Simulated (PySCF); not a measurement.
**Calculated NMR data**

Level of theory: GFN2-xTB geometry, shielding tensors at PBE0/pcSseg-1 (GIAO), in PySCF 2.14 (no relativistic terms, isolated molecule, rapidly exchanging positions averaged, one computed conformer).

Shifts are taken against calculated references (same method and geometry level): TMS for $^{1}$H and $^{13}$C. Splittings of carbon signals by F and P are missing where no couplings were computed. Where no couplings were computed, multiplicities follow the n + 1 count of equivalent neighbours, and m marks all less simple cases (inequivalent or close neighbours, rings, F or P nearby). Shifts are as computed. Against solution values, carbons near 30 ppm lie about +3 ppm off and those near 130 ppm about +5 ppm. Of 1211 compounds with measured shifts, 218 miss one by over three times the rms of a fit or turn the order of signals round; such compounds aren't used in these exercises.

Compound 1 (C4H10P2Si). $^{1}$H NMR (500 MHz, computed): δ 6.64 (m, 1H), 5.50 (m, 1H), 5.04 (m, 1H), 4.07 (m, 3H), 3.93 (m, 2H), 2.89 (m, 2H). $^{13}$C{$^{1}$H} NMR (computed): δ 146.0, 127.0, 43.0, 25.4. Structure: SMILES C(/P=P/CC=C)[SiH3].

Compound 2 (C6H11FN2Si). $^{1}$H NMR (500 MHz, computed): δ 5.97 (m, 1H), 4.47 (s, 3H), 4.02 (sept, 1H), 1.58 (d, 6H). $^{13}$C{$^{1}$H} NMR (computed): δ 173.9 (C), 133.1 (C), 104.7 (CH), 57.5 (CH), 25.4 (CH3). Structure: `CC(C)n1nc(F)cc1[SiH3]`.

Of two timed runs behind this (PBE0/pcSseg-1 NMR shielding; inputs of 17 to 21 atoms), the shorter took 40 s of wall time and the longer 55 s, on one thread of Arm Neoverse V1. The hosts were shared with other jobs, which can slow a run.
